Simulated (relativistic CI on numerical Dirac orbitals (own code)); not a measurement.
Energy levels of Cm¹⁸⁺

Computed by Dirac-Coulomb-Breit CI, orbitals from a KLI potential per configuration, model QED (radiative potential, 1s self-energy scaled to tabulated hydrogen-like ionisation energies), unscaled Slater integrals (own radial code, finite nucleus).

Configurations in the expansion (outside the closed core [Kr] 4d10 4f14): 5s2 5p6 5d10, 5s2 5p6 5d9 5f, 5s2 5p6 5d9 6s, 5s2 5p6 5d9 5g, 5s2 5p6 5d9 6p, 5s2 5p5 5d10 5f, 5s2 5p6 5d9 6d, 5s2 5p5 5d10 5g, 5s 5p6 5d10 5f. Double excitations out of closed p, d and f shells are left out; levels of such configurations are missing from the list, as are those of other unlisted configurations, and high levels can miss mixing partners.

```csv
No.,Configuration,Term,J,E (cm⁻¹),%,Landé g,Lifetime (s),jj configuration (%)
1,5s2 5p6 5d10,1S,0,0,100,,,closed (100)
2,5s2 5p6 5d9 6s,3D,3,845302,100,1.332,,5d5/2^5 6s (100)
3,5s2 5p6 5d9 6s,1D,2,853428,53,1.076,2.48e-07,5d5/2^5 6s (99)
4,5s2 5p6 5d9 6s,3D,1,945074,100,0.497,6.88e-05,5d3/2^3 5d5/2^6 6s (100)
5,5s2 5p6 5d9 6s,3D,2,950834,53,1.087,1.92e-07,5d3/2^3 5d5/2^6 6s (99)
6,5s2 5p6 5d9 5f,3P°,0,983002,100,,1.21e-04,5d5/2^5 5f5/2 (100)
7,5s2 5p6 5d9 5f,3P°,1,993916,84,1.343,9.01e-10,5d5/2^5 5f5/2 (85)
8,5s2 5p6 5d9 5f,3P°,2,1013041,47,1.282,2.34e-08,5d5/2^5 5f5/2 (66)
9,5s2 5p6 5d9 5f,3H°,5,1015030,60,1.024,5.10e+02,5d5/2^5 5f5/2 (99)
10,5s2 5p6 5d9 5f,3H°,6,1023341,100,1.165,1.29e-01,5d5/2^5 5f7/2 (100)
11,5s2 5p6 5d9 5f,3F°,3,1028116,57,1.119,1.50e-08,5d5/2^5 5f5/2 (86)
12,5s2 5p6 5d9 5f,1D°,2,1031751,49,0.964,4.71e-07,5d5/2^5 5f7/2 (66)
13,5s2 5p6 5d9 5f,3G°,4,1032739,46,1.038,1.52e-06,5d5/2^5 5f5/2 (96)
14,5s2 5p6 5d9 5f,3F°,4,1046058,60,1.136,3.83e-07,5d5/2^5 5f7/2 (96)
15,5s2 5p6 5d9 5f,3G°,5,1054390,79,1.157,5.75e-03,5d5/2^5 5f7/2 (99)
16,5s2 5p6 5d9 5f,1F°,3,1060649,41,1.088,3.87e-07,5d5/2^5 5f7/2 (85)
17,5s2 5p6 5d9 5f,3D°,1,1073876,82,0.662,1.43e-11,5d5/2^5 5f7/2 (44)
18,5s2 5p6 5d9 6p,3P°,2,1083149,54,1.309,8.81e-11,5d5/2^5 6p1/2 (98)
19,5s2 5p6 5d9 6p,3F°,3,1087445,46,1.104,8.72e-11,5d5/2^5 6p1/2 (98)
20,5s2 5p6 5d9 5f,3H°,4,1110816,76,0.849,4.25e-05,5d3/2^3 5d5/2^6 5f5/2 (96)
21,5s2 5p6 5d9 5f,1D°,2,1115822,48,1.088,5.66e-09,5d3/2^3 5d5/2^6 5f5/2 (58)
22,5s2 5p6 5d9 5f,3D°,2,1126787,44,0.998,1.67e-08,5d3/2^3 5d5/2^6 5f7/2 (59)
23,5s2 5p6 5d9 5f,1H°,5,1135920,44,1.048,5.78e-05,5d3/2^3 5d5/2^6 5f7/2 (99)
24,5s2 5p6 5d9 5f,3G°,3,1140946,69,0.860,1.80e-08,5d3/2^3 5d5/2^6 5f5/2 (69)
25,5s2 5p6 5d9 5f,3G°,4,1152141,47,1.070,1.27e-07,5d3/2^3 5d5/2^6 5f7/2 (98)
26,5s2 5p6 5d9 5f,1F°,3,1152238,52,1.094,4.89e-08,5d3/2^3 5d5/2^6 5f7/2 (67)
27,5s2 5p6 5d9 6p,3F°,2,1184078,77,0.756,8.64e-11,5d3/2^3 5d5/2^6 6p1/2 (98)
28,5s2 5p6 5d9 6p,3D°,1,1191003,46,0.870,2.00e-11,5d3/2^3 5d5/2^6 6p1/2 (97)
29,5s2 5p6 5d9 6p,3F°,4,1281042,100,1.249,1.41e-11,5d5/2^5 6p3/2 (100)
30,5s2 5p6 5d9 6p,1P°,1,1287438,57,1.153,5.93e-12,5d5/2^5 6p3/2 (97)
31,5s2 5p6 5d9 6p,1D°,2,1287606,51,1.194,1.43e-11,5d5/2^5 6p3/2 (99)
32,5s2 5p6 5d9 6p,3D°,3,1296046,72,1.240,1.34e-11,5d5/2^5 6p3/2 (100)
33,5s2 5p6 5d9 5f,1P°,1,1351288,93,0.990,1.51e-13,5d3/2^3 5d5/2^6 5f5/2 (52)
34,5s2 5p6 5d9 6p,3P°,0,1371130,100,,1.47e-11,5d3/2^3 5d5/2^6 6p3/2 (100)
35,5s2 5p6 5d9 6p,3F°,3,1385213,52,1.068,1.42e-11,5d3/2^3 5d5/2^6 6p3/2 (100)
36,5s2 5p6 5d9 6p,3D°,1,1385427,48,0.972,6.45e-12,5d3/2^3 5d5/2^6 6p3/2 (99)
37,5s2 5p6 5d9 6p,3D°,2,1393811,54,1.064,1.35e-11,5d3/2^3 5d5/2^6 6p3/2 (100)
38,5s2 5p6 5d9 6d,3S,1,1627708,50,1.676,4.23e-12,5d5/2^5 6d3/2 (95)
39,5s2 5p6 5d9 6d,3G,4,1637649,52,1.040,4.28e-12,5d5/2^5 6d3/2 (99)
40,5s2 5p6 5d9 6d,3D,2,1641674,50,1.215,4.24e-12,5d5/2^5 6d3/2 (99)
41,5s2 5p6 5d9 6d,3F,3,1646813,47,1.094,4.26e-12,5d5/2^5 6d3/2 (99)
42,5s2 5p6 5d9 6d,1P,1,1667085,56,1.100,6.98e-12,5d5/2^5 6d5/2 (95)
43,5s2 5p6 5d9 6d,3G,5,1669371,100,1.199,6.38e-12,5d5/2^5 6d5/2 (100)
44,5s2 5p6 5d9 6d,3D,3,1678569,59,1.184,6.54e-12,5d5/2^5 6d5/2 (99)
45,5s2 5p6 5d9 6d,1D,2,1679090,49,1.170,6.59e-12,5d5/2^5 6d5/2 (98)
46,5s2 5p6 5d9 6d,3F,4,1682448,81,1.202,6.55e-12,5d5/2^5 6d5/2 (99)
47,5s2 5p6 5d9 6d,3P,0,1700028,90,,5.50e-12,5d5/2^5 6d5/2 (72)
48,5s2 5p6 5d9 6d,3D,1,1736991,47,0.866,4.42e-12,5d3/2^3 5d5/2^6 6d3/2 (98)
49,5s2 5p6 5d9 6d,3G,3,1737198,82,0.796,4.20e-12,5d3/2^3 5d5/2^6 6d3/2 (99)
50,5s2 5p6 5d9 6d,3F,2,1749307,64,0.809,4.33e-12,5d3/2^3 5d5/2^6 6d3/2 (100)
51,5s2 5p6 5d9 6d,3P,1,1766665,53,1.355,6.30e-12,5d3/2^3 5d5/2^6 6d5/2 (97)
52,5s2 5p6 5d9 6d,3G,4,1773001,47,1.054,6.49e-12,5d3/2^3 5d5/2^6 6d5/2 (100)
53,5s2 5p6 5d9 6d,3D,2,1777070,49,1.134,6.49e-12,5d3/2^3 5d5/2^6 6d5/2 (100)
54,5s2 5p6 5d9 6d,3F,3,1781920,52,1.087,6.53e-12,5d3/2^3 5d5/2^6 6d5/2 (99)
55,5s2 5p6 5d9 6d,1S,0,1806842,90,,4.54e-12,5d3/2^3 5d5/2^6 6d3/2 (72)
56,5s2 5p6 5d9 5g,3D,1,1908630,81,0.499,5.61e-12,5d5/2^5 5g7/2 (81)
57,5s2 5p6 5d9 5g,3D,2,1924020,72,1.095,4.48e-12,5d5/2^5 5g7/2 (56)
58,5s2 5p6 5d9 5g,3D,3,1941288,48,1.203,3.40e-12,5d5/2^5 5g9/2 (74)
59,5s2 5p6 5d9 5g,3I,7,1955750,100,1.142,1.73e-12,5d5/2^5 5g9/2 (100)
60,5s2 5p6 5d9 5g,3I,6,1961464,55,1.013,1.69e-12,5d5/2^5 5g7/2 (99)
61,5s2 5p6 5d9 5g,3G,3,1962169,40,0.912,2.44e-12,5d5/2^5 5g7/2 (80)
62,5s2 5p6 5d9 5g,3G,4,1962895,48,1.127,2.34e-12,5d5/2^5 5g7/2 (50)
63,5s2 5p6 5d9 5g,3G,5,1964830,74,1.165,2.20e-12,5d5/2^5 5g9/2 (85)
64,5s2 5p6 5d9 5g,1H,5,1977743,42,0.976,1.65e-12,5d5/2^5 5g7/2 (92)
65,5s2 5p6 5d9 5g,3H,6,1978329,80,1.133,1.71e-12,5d5/2^5 5g9/2 (99)
66,5s2 5p6 5d9 5g,1G,4,1979095,51,1.008,2.05e-12,5d5/2^5 5g9/2 (53)
67,5s2 5p6 5d9 5g,3F,2,1989576,68,0.782,2.21e-12,5d5/2^5 5g9/2 (55)
68,5s2 5p6 5d9 5g,3D,3,2047006,37,1.164,1.82e-12,5d3/2^3 5d5/2^6 5g9/2 (84)
69,5s2 5p6 5d9 5g,3I,5,2060481,79,0.871,1.64e-12,5d3/2^3 5d5/2^6 5g7/2 (95)
70,5s2 5p6 5d9 5g,1I,6,2063729,41,1.041,1.72e-12,5d3/2^3 5d5/2^6 5g9/2 (99)
```

Energies count from the lowest computed level; ° marks odd parity; lifetimes are radiative, by E1, M1, E2, M2, E3 decay to levels of this space only; some are left blank where a channel outside the calculation adds to the decay or the decay crosses a small, uncertain gap. Filled j subshells are mostly left out of the jj labels.

The mean weight of the leading LS term, summed over parents, in these 70 levels is 64 %, and that of the leading jj configuration (from the same eigenvectors) 89 %, so jj coupling describes them better and the LS labels are nominal.

At this charge energies of transitions that change n are usually good to better than 1 %, and those within a shell (Δn = 0) to a few per cent.

LS names give the leading component of a level, which can be under half, so a name can repeat, a term be missing and a line seem to break the LS rules.

Run time: the run behind this took 1.4 s of wall time on one thread of Arm Neoverse N1. The host was shared, so the time is rough.
